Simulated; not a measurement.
Consider the substitution at a C–C bond: `CC(C)C=O` + `OC(F)[SiH3]` → `O=COC(F)[SiH3]` + `CCC`.

Isolated molecules relaxed with PBE0-D4/def2-TZVP; ΔE leaves out vibrations. CCSD(T)/CBS is the MP2 limit (def2-TZVPP, def2-QZVPP) plus CCSD(T) − MP2 in def2-TZVPP, frozen cores. DFT in def2-TZVPP. Each species was taken in one conformer, which may not be the lowest.

```json
{"level": "PBE-D4", "ΔE (kcal/mol)": "-8.7"}
{"level": "r2SCAN-D4", "ΔE (kcal/mol)": "-9.3"}
{"level": "PBE0-D4", "ΔE (kcal/mol)": "-8.1"}
{"level": "CCSD(T)/def2-TZVPP", "ΔE (kcal/mol)": "-7.4"}
{"level": "SCS-MP2/def2-QZVPP", "ΔE (kcal/mol)": "-7.0"}
{"level": "HF/CBS(def2)", "ΔE (kcal/mol)": "-8.9"}
{"level": "MP2/CBS(def2)", "ΔE (kcal/mol)": "-6.5"}
{"level": "CCSD/CBS(def2)", "ΔE (kcal/mol)": "-6.3"}
```

Task: What does CCSD(T)/CBS give? (An estimate is asked.)

Result: The calculation gave: -6.6 kcal/mol. The listed levels differ from it by -2.1, -2.7, -1.5, -0.8, -0.4, -2.3, 0.1, 0.3 kcal/mol.

Largest T1 diagnostic among the species: 0.015.

In def2-TZVPP, CCSD(T) changes the Hartree–Fock value by +1.5 kcal/mol (the triples alone add −0.3 kcal/mol) and MP2 changes it by +1.7 kcal/mol.

CCSD(T)/CBS has its own doubt, a few kJ/mol and more with outer-core shells, so smaller differences from it don't rank the levels.

Wall-clock times of runs on species here (9 to 13 atoms): PBE-D4/def2-TZVPP single point (4 runs), 2 to 3 s each; PBE0-D4/def2-TZVP vibrational analysis (3 runs), 1.7 to 2.2 min each. They ran on 2 to 4 threads of Arm Neoverse V1 or Intel Xeon Platinum 8375C (where recorded). Some hosts were shared with other jobs. The program was a development build.
